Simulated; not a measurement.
Reactions of CH3BFNS, SMILES `N=CB(F)S`.

Isolated molecules relaxed with PBE0-D4/def2-TZVP; ΔE leaves out vibrations. CCSD(T)/CBS adds triple-zeta CCSD(T) − MP2 to the extrapolated MP2 energy (def2 sets, frozen cores). This one scheme is used for every species. Functionals use def2-TZVPP. B3LYP here is the variant with VWN-RPA as its local correlation; programs differ in this. For Ge outer-core shells are correlated without core-valence functions, which leaves a few kJ/mol of doubt a bond. Scalar relativity is left out up to krypton. Each species was taken in one conformer, which may not be the lowest.

```
                                                     reaction  B3LYP-D4 (kcal/mol)  ωB97M-V (kcal/mol)  ωB97X-V (kcal/mol)  PBE0-D4 (kcal/mol)
            `N=CB(F)S` + dimethylamine → `CN(C)B(F)S` + `C=N`                -27.6               -27.8               -27.6               -27.1
`N=CB(F)S` + `CO[SiH2][SiH3]` → `FB(S)[SiH2][SiH3]` + `COC=N`                 19.9                20.4                18.9                16.2
              `N=CB(F)S` + `FC(F)Cl` → `FB(S)Cl` + `N=CC(F)F`                -27.2               -28.0               -28.0               -27.4
                         `N=CB(F)S` + HCl → `FB(S)Cl` + `C=N`                -17.7               -18.3               -18.2               -17.9
                          `N=CB(F)S` + NH₃ → `NB(F)S` + `C=N`                -24.5               -24.9               -24.8               -24.2
                            `N=CB(F)S` + H₂O → `N=CO` + `FBS`                 -0.2                -0.1                -1.1                -0.5
                    `N=CB(F)S` + `CNCS` → `CNB(F)S` + `N=CCS`                -37.6               -37.9               -37.6               -37.7
          `N=CB(F)S` + `OC[SiH2]F` → `OCB(F)S` + `N=C[SiH2]F`                  1.1                 0.7                 0.6                 0.7
`N=CB(F)S` + `C=C[CH2][GeH3]` → `FB(S)[CH2][GeH3]` + `C=CC=N`                 -8.8                -9.2                -9.2                -9.4
            `N=CB(F)S` + `C[SiH2]F` → `C[SiH2]B(F)S` + `N=CF`                 44.7                45.4                43.8                41.5
```

**Question.** Give the CCSD(T)/CBS values in the same order. (Best estimate.)

**Answer.** The program gave: -28.0, 21.4, -28.0, -17.5, -23.9, 2.8, -37.5, 0.8, -9.0, 47.5 kcal/mol.

Largest T1 diagnostic: 0.015, for `FB(S)[SiH2][SiH3]`.

Wall times of runs on species here (2 to 13 atoms): PBE0-D4/def2-TZVPP single point (28 runs), 0.2 to 7 s each on 2 to 4 threads, plus one NVIDIA H100 GPU for one of the runs; wB97X-V/def2-TZVPP single point (28 runs), 0.5 to 18 s each on 2 to 4 threads, plus one NVIDIA H100 GPU for one of the runs; PBE0-D4/def2-TZVP relaxation (28 runs), 0.65 s to 1.8 min each on 2 to 4 threads, plus one NVIDIA H100 GPU for one of the runs; PBE0-D4/def2-TZVP vibrational analysis (24 runs), 0.8 s to 3.1 min each on 2 to 4 threads. They ran on various AMD EPYC, Arm Neoverse and Intel Xeon processors (where recorded). Some hosts and some GPUs were shared with other jobs. The program was a development build.
